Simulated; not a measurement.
## Nudged elastic band run: BClFH2O, charge +1

input.yaml

```yaml
crystal:
  periodic: [false, false, false]
  atoms:
    - { symbol: O, position_ang: [-0.225244, 0.730243, 0.087982] }
    - { symbol: B, position_ang: [0.338125, -0.645392, -0.018523] }
    - { symbol: F, position_ang: [1.527372, -0.777555, 0.465771] }
    - { symbol: Cl, position_ang: [-0.753116, -1.783983, -0.78473] }
    - { symbol: H, position_ang: [-1.148406, 0.962209, -0.253659] }
    - { symbol: H, position_ang: [0.261269, 1.514478, 0.503158] }
total_charge: 1
basis:
  gaussian: { orbitals: STO-3G }
hamiltonian:
  xc: b3lyp
  dispersion: d4
neb:
  order_check: false
  images: 7
  f_tol: 0.03
  max_iterations: 60
  final_atoms:
    - { symbol: O, position_ang: [-0.35849991, 1.52521694, 0.19587145] }
    - { symbol: B, position_ang: [0.3717898, 0.44253335, 0.25828217] }
    - { symbol: F, position_ang: [1.5422278, 0.1238171, 0.68574061] }
    - { symbol: Cl, position_ang: [-0.59080948, -1.31899969, -0.55562392] }
    - { symbol: H, position_ang: [-1.29071465, 1.5477574, -0.19760992] }
    - { symbol: H, position_ang: [0.32600644, -2.32032511, -0.38666138] }
  initial_path:
    images:
      - { positions_ang: [[-0.225244, 0.730243, 0.087982], [0.338125, -0.645392, -0.018523], [1.527372, -0.777555, 0.465771], [-0.753116, -1.783983, -0.78473], [-1.148406, 0.962209, -0.253659], [0.261269, 1.514478, 0.503158]] }
      - { positions_ang: [[-0.2902351, 0.760446, 0.07320158], [0.30245552, -0.59577952, -0.0200852], [1.48795013, -0.67474286, 0.47925998], [-0.70696528, -1.77399856, -0.7681975], [-1.20730913, 0.96965155, -0.27127136], [0.41410385, 1.31442339, 0.5070915]] }
      - { positions_ang: [[-0.35522619, 0.79064901, 0.05842116], [0.26678605, -0.54616704, -0.0216474], [1.44852826, -0.57193073, 0.49274897], [-0.66081456, -1.76401411, -0.751665], [-1.26621226, 0.97709409, -0.28888372], [0.5669387, 1.11436879, 0.51102499]] }
      - { positions_ang: [[-0.42021729, 0.82085201, 0.04364073], [0.23111657, -0.49655457, -0.02320959], [1.40910639, -0.46911859, 0.50623795], [-0.61466384, -1.75402967, -0.7351325], [-1.32511538, 0.98453664, -0.30649608], [0.71977356, 0.91431418, 0.51495849]] }
      - { positions_ang: [[-0.48520839, 0.85105502, 0.02886031], [0.1954471, -0.44694209, -0.02477179], [1.36968451, -0.36630646, 0.51972693], [-0.56851312, -1.74404523, -0.7186], [-1.38401851, 0.99197918, -0.32410844], [0.87260841, 0.71425958, 0.51889198]] }
      - { positions_ang: [[-0.45353127, 1.0195955, 0.0706131], [0.23953277, -0.22457323, 0.0459917], [1.41282033, -0.24377557, 0.56123035], [-0.57408721, -1.63778384, -0.67785598], [-1.36069255, 1.13092374, -0.29248381], [0.73595792, -0.04438659, 0.29250364]] }
      - { positions_ang: [[-0.42185415, 1.18813598, 0.11236588], [0.28361845, -0.00220437, 0.11675519], [1.45595616, -0.12124468, 0.60273377], [-0.5796613, -1.53152246, -0.63711196], [-1.33736658, 1.26986829, -0.26085918], [0.59930742, -0.80303276, 0.0661153]] }
      - { positions_ang: [[-0.39017703, 1.35667646, 0.15411866], [0.32770413, 0.22016449, 0.18751868], [1.49909198, 0.00128621, 0.64423719], [-0.58523539, -1.42526107, -0.59636794], [-1.31404061, 1.40881285, -0.22923455], [0.46265693, -1.56167894, -0.16027304]] }
      - { positions_ang: [[-0.35849991, 1.52521694, 0.19587145], [0.3717898, 0.44253335, 0.25828217], [1.5422278, 0.1238171, 0.68574061], [-0.59080948, -1.31899969, -0.55562392], [-1.29071465, 1.5477574, -0.19760992], [0.32600644, -2.32032511, -0.38666138]] }
```

Launched with:

```bash
$ dft run input.yaml --threads 1 --pin off --max-ram 2048MiB --backend cpu --events-out ev --progress --plain --runs-dir out
```

Output, in part (warnings, iteration lines, the closing report on the highest movable image, with atoms numbered from 0; the dipole of an ion depends on the origin):

```
NEB end point (image 0): max|allowed force component| = 1.330e-2 eV/Å (the criterion of neb.relax_end_points is 1.000e-2)
NEB end point (image 8): max|allowed force component| = 1.501e-2 eV/Å (the criterion of neb.relax_end_points is 1.000e-2)
NEB iter   1: max|band force component| = 8.759e1 eV/Å  barrier→ = 31.7421 eV  barrier← = 30.3635 eV  Δτ_max = 0.2000 Å  (188 SCF iters)
NEB iter   2: max|band force component| = 3.342e1 eV/Å  barrier→ = 17.6247 eV  barrier← = 16.2462 eV  Δτ_max = 0.2000 Å  (198 SCF iters)
NEB iter   3: max|band force component| = 3.286e1 eV/Å  barrier→ = 14.9916 eV  barrier← = 13.6130 eV  Δτ_max = 0.1977 Å  (198 SCF iters)
NEB iter   4: max|band force component| = 1.780e1 eV/Å  barrier→ = 10.0470 eV  barrier← = 8.6684 eV  Δτ_max = 0.1871 Å  (200 SCF iters)
NEB iter   5: max|band force component| = 7.844e0 eV/Å  barrier→ = 6.2918 eV  barrier← = 4.9133 eV  Δτ_max = 0.2000 Å  (189 SCF iters)
NEB iter   6: max|band force component| = 1.364e1 eV/Å  barrier→ = 5.6662 eV  barrier← = 4.2876 eV  Δτ_max = 0.1002 Å  (192 SCF iters)
NEB iter   7: max|band force component| = 9.578e0 eV/Å  barrier→ = 3.9974 eV  barrier← = 2.6188 eV  Δτ_max = 0.2000 Å  (181 SCF iters)
NEB iter   8: max|band force component| = 5.136e0 eV/Å  barrier→ = 2.7758 eV  barrier← = 1.3972 eV  Δτ_max = 0.1967 Å  (190 SCF iters)
NEB iter   9: max|band force component| = 2.662e0 eV/Å  barrier→ = 2.0277 eV  barrier← = 0.6491 eV  Δτ_max = 0.1964 Å  (189 SCF iters)
NEB iter  10: max|band force component| = 1.456e0 eV/Å  barrier→ = 1.7328 eV  barrier← = 0.3543 eV  Δτ_max = 0.1938 Å  (184 SCF iters)
NEB iter  11: max|band force component| = 1.084e0 eV/Å  barrier→ = 1.7104 eV  barrier← = 0.3318 eV  Δτ_max = 0.1966 Å  (178 SCF iters)
NEB iter  12: max|band force component| = 6.045e0 eV/Å  barrier→ = 1.7354 eV  barrier← = 0.3568 eV  Δτ_max = 0.0952 Å  (180 SCF iters)
NEB iter  13: max|band force component| = 8.833e-1 eV/Å  barrier→ = 1.7339 eV  barrier← = 0.3554 eV  Δτ_max = 0.0313 Å  (171 SCF iters)
NEB iter  14: max|band force component| = 5.616e-1 eV/Å  barrier→ = 1.7350 eV  barrier← = 0.3564 eV  CI = image 7  Δτ_max = 0.2000 Å  (172 SCF iters)
NEB iter  15: max|band force component| = 2.374e0 eV/Å  barrier→ = 2.0164 eV  barrier← = 0.6378 eV  CI = image 7  Δτ_max = 0.1009 Å  (178 SCF iters)
NEB iter  16: max|band force component| = 6.194e-1 eV/Å  barrier→ = 2.0116 eV  barrier← = 0.6330 eV  CI = image 7  Δτ_max = 0.0673 Å  (172 SCF iters)
NEB iter  17: max|band force component| = 2.771e-1 eV/Å  barrier→ = 1.9932 eV  barrier← = 0.6146 eV  CI = image 7  Δτ_max = 0.0356 Å  (177 SCF iters)
NEB iter  18: max|band force component| = 1.989e-1 eV/Å  barrier→ = 1.9939 eV  barrier← = 0.6153 eV  CI = image 7  Δτ_max = 0.0171 Å  (160 SCF iters)
NEB iter  19: max|band force component| = 4.521e-2 eV/Å  barrier→ = 1.9929 eV  barrier← = 0.6143 eV  CI = image 7  Δτ_max = 0.0034 Å  (155 SCF iters)
NEB iter  20: max|band force component| = 2.864e-2 eV/Å  barrier→ = 1.9929 eV  barrier← = 0.6143 eV  CI = image 7  Δτ_max = 0.0000 Å  (293 SCF iters)
Total energy: -17777.59187328 eV, -653.3144512584 hartree
Atom 0 at    -0.388110     1.440618     0.171236 Å, force    -0.008430    -0.013803    -0.003628 eV/Å
Atom 1 at     0.131404     0.252205     0.114525 Å, force    -0.004505     0.011804    -0.005212 eV/Å
Atom 2 at     1.320400    -0.262507     0.491841 Å, force     0.014240    -0.007259     0.005605 eV/Å
Atom 3 at    -0.549732    -1.520478    -0.582673 Å, force    -0.006864     0.009250     0.000080 eV/Å
Atom 4 at    -1.315795     1.672776    -0.162367 Å, force     0.000352     0.003057     0.000846 eV/Å
Atom 5 at     0.801834    -1.582614    -0.032563 Å, force     0.005207    -0.003049     0.002308 eV/Å
Dipole moment:    -0.115648     0.296843     0.021048 e Å
```

The forces met the threshold. The profile has 3 maxima (images 2, 4, 7) with wells between them (images 3, 5): this band takes more than one step, which may be the mechanism or a detour left from its start path. A vibrational analysis at the climbing image gives one clearly imaginary mode, 807i cm⁻¹: a first-order saddle point. The orbitals stay closed-shell, which can raise the energy where a bond breaks towards radicals; this wasn't checked here. Limits of this set-up: minimal basis.

Final band (atoms are numbered from 1 in the order of the input):

```csv
image,path coordinate (Å),energy (eV),O1–H6 (Å),Cl4–H6 (Å)
0,0.00,0.00,1.01,3.68
1,0.72,0.64,1.04,3.58
2,1.43,1.35,1.52,3.46
3,2.15,1.09,2.27,3.60
4,2.86,1.27,2.69,3.39
5,3.58,1.21,3.06,2.94
6,4.29,1.22,3.13,2.22
7,5.01,1.99,3.26,1.46
8,6.13,1.38,3.95,1.37
```

Time of the run: 2.4 min on 1 thread of Arm Neoverse V1, with other jobs on the host, peak memory 0.08 GiB.
